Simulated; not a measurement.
What each rung costs, and what it gives

Saddle point of CH5AlClNO, closed shell (CH₅AlClNO ([CH3][O][Al]([NH2])[Cl]) → CH₂AlClO ([Cl][Al]1[CH2][O]1) + NH₃ (still joined by a long Al–N bond); bonds formed: Al1–C4, N2–H5; bonds broken: C4–H5; bonds weakened to dative contacts: Al1–N2), PBE0-D4/def2-TZVP structure:

```json
{"atom": "Al1", "x (Å)": "-0.5185", "y (Å)": "-0.0894", "z (Å)": "0.8684"}
{"atom": "N2", "x (Å)": "1.0688", "y (Å)": "-0.9182", "z (Å)": "0.2659"}
{"atom": "O3", "x (Å)": "-1.6417", "y (Å)": "-0.1050", "z (Å)": "-0.4093"}
{"atom": "C4", "x (Å)": "-0.6121", "y (Å)": "0.8314", "z (Å)": "-0.9070"}
{"atom": "H5", "x (Å)": "0.7070", "y (Å)": "0.0576", "z (Å)": "-0.4665"}
{"atom": "Cl6", "x (Å)": "-0.7040", "y (Å)": "0.3556", "z (Å)": "2.8946"}
{"atom": "H7", "x (Å)": "1.0539", "y (Å)": "-1.8388", "z (Å)": "-0.1544"}
{"atom": "H8", "x (Å)": "1.9581", "y (Å)": "-0.7601", "z (Å)": "0.7207"}
{"atom": "H9", "x (Å)": "-0.9574", "y (Å)": "1.8690", "z (Å)": "-0.8668"}
{"atom": "H10", "x (Å)": "-0.3543", "y (Å)": "0.5979", "z (Å)": "-1.9456"}
```

Barriers are electronic and count from the start structure reached by relaxing down the imaginary mode.

Program: an electronic-structure code. Basis: as named in each row. Cores are frozen in the correlated methods. B3LYP uses VWN-RPA correlation. Extrapolation: Hartree–Fock as exp(−7.88 √X), correlation as X^−2.97.

Times are rough, for one single point on 4 threads of a shared host (Arm Neoverse V1).

The estimate by CCSD(T) at an estimated basis limit (MP2 extrapolated from triple and quadruple zeta, plus CCSD(T) − MP2 in triple zeta) is 273.0 kJ/mol.

```csv
method,basis,time (s),barrier (kJ/mol),method less estimate
HF,STO-3G,under 1,384.4,111.4
PBE-D4,STO-3G,under 1,199.7,-73.2
SPW92,def2-SVP,under 1,201.2,-71.8
B3LYP-D4,6-31G,under 1,295.5,22.6
PBE-D4,def2-SVP,under 1,224.3,-48.7
PBE0-D4,def2-SVP,1,249.4,-23.6
SPW92,def2-TZVPP,1,209.9,-63.0
PBE-D4,def2-TZVPP,2,230.7,-42.3
BLYP-D4,def2-TZVPP,2,256.5,-16.5
B3LYP-D4,def2-TZVPP,3,272.4,-0.6
BHLYP-D4,def2-TZVPP,3,298.9,25.9
PBE0-D4,def2-TZVPP,3,252.5,-20.5
CAM-B3LYP-D4,def2-TZVPP,4,279.0,6.0
CCSD(T),def2-SVP,5,279.7,6.7
r2SCAN-D4,def2-TZVPP,5,248.0,-24.9
wB97M-V,def2-SVP,6,260.8,-12.1
r2SCAN0-D4,def2-TZVPP,6,263.7,-9.3
B2PLYP,def2-TZVPP,6,275.7,2.7
PBE-QIDH,def2-TZVPP,6,267.8,-5.2
RPA on PBE,def2-TZVPP,8,269.1,-3.9
wB97X-V,def2-TZVPP,8,271.3,-1.7
wB97M-V,def2-TZVPP,10,267.4,-5.6
B97M-V,def2-TZVPP,10,264.8,-8.2
MP2,def2-QZVPP,24,268.8,-4.2
CCSD(T),def2-TZVPP,150,273.3,0.3
```

All methods are single points on the PBE0-D4 structures.

No T1 diagnostic of these runs exceeds 0.013.

Labels in which every atom is bracketed show which atoms are joined, not bond orders.
